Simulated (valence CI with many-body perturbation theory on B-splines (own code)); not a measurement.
Results of a calculation; reference values are marked as such.
## Ladder of approximations for Hs LXX

Method: configuration interaction combined with many-body perturbation theory (CI+MBPT): three valence electrons over a frozen Dirac-Fock core [Kr], a basis of 9 s, 9 p, 10 d, 8 f, 5 g, 3 h, 1 i functions for each j, with the one-electron correlation potential Σ1 (screened to all orders), the two-electron term Σ2, the three-electron term Σ3, Breit, model QED; selected single and double excitations, second order for the rest (own B-spline code, finite nucleus).

No measured spectrum was set against this ion. As an estimate, large intervals hold to a few tenths of a per cent, small ones and those within an open d or f shell to about a per cent. The list stops below the first excitations out of the core. Only levels of the ground parity were solved; by the run's estimate the other parity begins above the list, which can be wrong where configurations are misplaced.

Each rung adds one term. CI alone is the Dirac-Coulomb CI over the frozen core; QED comes last and gives the full result, which names the levels. Energies are above (4d3/2^3) J=3/2 on the same rung, in cm⁻¹.

Levels are named by their leading jj configuration (3d3/2^4 stands for four electrons in 3d with j = 3/2), which in mixed levels can hold well under half, so a name can repeat and another be missing. Letters in brackets count levels of one name in rising energy.

```tsv
Level	CI alone	+ Σ1	+ Σ2	+ Σ3	+ Breit	Full
(4d3/2^2 4d5/2) J=5/2 [a]	1039720	1041960	1043590	1043630	1027120	1029390
(4d3/2^2 4d5/2) J=3/2	1067280	1069530	1070480	1070960	1055390	1057670
(4d3/2^2 4d5/2) J=9/2	1102030	1104290	1102760	1102770	1081590	1083870
(4d3/2^2 4d5/2) J=7/2	1104220	1106490	1105740	1105480	1085910	1088190
(4d3/2^2 4d5/2) J=1/2	1099060	1101310	1101810	1102280	1086100	1088380
(4d3/2^2 4d5/2) J=5/2 [b]	1233910	1236170	1234480	1234010	1218150	1220440
```

Problem. How does the ionisation energy move along the ladder, and which term matters most?

Solution. CI alone 5117.9, + Σ1 5121.3, + Σ2 5123.4, + Σ3 5123.4, + Breit 5117.6, + QED 5117.9 eV. The largest step is Breit, -5.8 eV. NIST lists 5110 ± 50 eV (theoretical).

Run time: the run behind this took 54 s (wall time) on one thread of Arm Neoverse V1. The host was shared with other jobs, which can slow a run.
